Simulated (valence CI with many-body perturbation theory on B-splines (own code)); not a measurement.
# Missing levels of Ra LXXXI

Level of theory: valence CI with perturbative core correlation (CI+MBPT): six valence electrons over a frozen Dirac-Fock core [He], radial functions for each j: 9 s, 9 p, 8 d, 6 f, 3 g, 1 h, with the one-electron correlation potential Σ1, the two-electron term Σ2, the three-electron term Σ3, Breit, model QED; selected CI, second order for the rest, scaled by the run's own slope (own B-spline code, finite nucleus).

The last digits are not significant, and no measured levels were compared; by estimate large intervals hold to a few tenths of a per cent, small ones and those within an open d or f shell to about a per cent. Among the levels kept, up to 1900 cm⁻¹ of a level comes from second order outside the variational space, and about a tenth of that is noise between levels of different J, which matters for small intervals.

```
                         Level  E (eV)
    (2s^2 2p1/2^2 2p3/2^2) J=2       0
    (2s^2 2p1/2^2 2p3/2^2) J=0      80
      (2s^2 2p1/2 2p3/2^3) J=1    3173
      (2s^2 2p1/2 2p3/2^3) J=2    3191
      (2s 2p1/2^2 2p3/2^3) J=2    3713
      (2s 2p1/2^2 2p3/2^3) J=1       ?
            (2s^2 2p3/2^4) J=0    6407
        (2s 2p1/2 2p3/2^4) J=0       ?
        (2s 2p1/2 2p3/2^4) J=1    6946
         (2p1/2^2 2p3/2^4) J=0       ?
   (2s^2 2p1/2^2 2p3/2 3s) J=2   12208
   (2s^2 2p1/2^2 2p3/2 3s) J=1   12219
(2s^2 2p1/2^2 2p3/2 3p1/2) J=1   12371
(2s^2 2p1/2^2 2p3/2 3p1/2) J=2       ?
(2s^2 2p1/2^2 2p3/2 3p3/2) J=3       ?
(2s^2 2p1/2^2 2p3/2 3p3/2) J=1   13285
(2s^2 2p1/2^2 2p3/2 3p3/2) J=2       ?
(2s^2 2p1/2^2 2p3/2 3p3/2) J=0   13355
(2s^2 2p1/2^2 2p3/2 3d3/2) J=2   13433
(2s^2 2p1/2^2 2p3/2 3d3/2) J=3   13443
```

Levels are named by their leading jj configuration (3d3/2^4 stands for four electrons in 3d with j = 3/2), which in mixed levels can hold well under half, so a name can repeat and another be missing.

**Question.** The levels stand in rising order. What does the calculation give for the missing energies?

**Answer.** (2s 2p1/2^2 2p3/2^3) J=1 3821; (2s 2p1/2 2p3/2^4) J=0 6904; (2p1/2^2 2p3/2^4) J=0 7580; (2s^2 2p1/2^2 2p3/2 3p1/2) J=2 12372; (2s^2 2p1/2^2 2p3/2 3p3/2) J=3 13283; (2s^2 2p1/2^2 2p3/2 3p3/2) J=2 13321.

Cost: the calculation behind this took 4.8 min of wall time on one thread of Intel Xeon at 2.3 GHz. The host was shared, so the time is rough.
